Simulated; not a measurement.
Reaction (substitution at a C–Zn bond): `C[CH2][Zn][CH3]` + `COB(O)Cl` → `COB(Cl)OC` + `C[CH2][ZnH]`

Calculated with an electronic-structure code (gas phase, PBE0-D4/def2-TZVP geometries, no zero-point term in ΔE). CBS: MP2 limit from def2 TZ/QZ plus the TZ coupled-cluster correction, frozen cores. This one scheme is used for every species. DFT in def2-TZVPP. Scalar relativity is left out up to krypton. One conformer a species, not always the lowest.

| level | ΔE (eV) |
| --- | --- |
| PBE | 0.85 |
| r2SCAN | 0.84 |
| HF/def2-TZVPP | 0.62 |
| HF/def2-QZVPP | 0.63 |
| MP2/def2-QZVPP | 0.96 |
| HF/CBS(def2) | 0.63 |
| MP2/CBS(def2) | 0.98 |
| CCSD/CBS(def2) | 0.86 |

Question: What does CCSD(T)/CBS give? (Estimate.)

Answer: The calculation gave: +0.87 eV. The listed levels differ from it by -0.02, -0.03, -0.25, -0.24, 0.09, -0.24, 0.11, -0.01 eV.

Largest T1 diagnostic among the species: 0.013.

The D4 term adds −0.04 eV with B3LYP and −0.02 eV with PBE0; it sums over pairs of atoms, weighted by their polarisabilities, and B3LYP, whose exchange is more repulsive, gets the larger term. In def2-TZVPP, CCSD(T) changes the Hartree–Fock value by +0.20 eV (the triples alone add +0.02 eV) and MP2 changes it by +0.31 eV.

B3LYP here is the variant with VWN-RPA as its local correlation; programs differ in this.

CCSD(T)/CBS has its own doubt, a few kJ/mol, so smaller differences from it don't rank the levels.

Wall-clock times of runs on species here (9 to 12 atoms): PBE0-D4/def2-TZVPP single point (4 runs), 2 to 11 s each on 2 to 4 threads; CCSD(T)/def2-TZVPP single point (2 runs), 5.5 s to 6 min each on 2 to 4 threads, plus one NVIDIA H100 GPU for one of the runs. They ran on AMD EPYC 7R13 or Arm Neoverse V2. The hosts and some GPUs were shared with other jobs. The program was a development build.
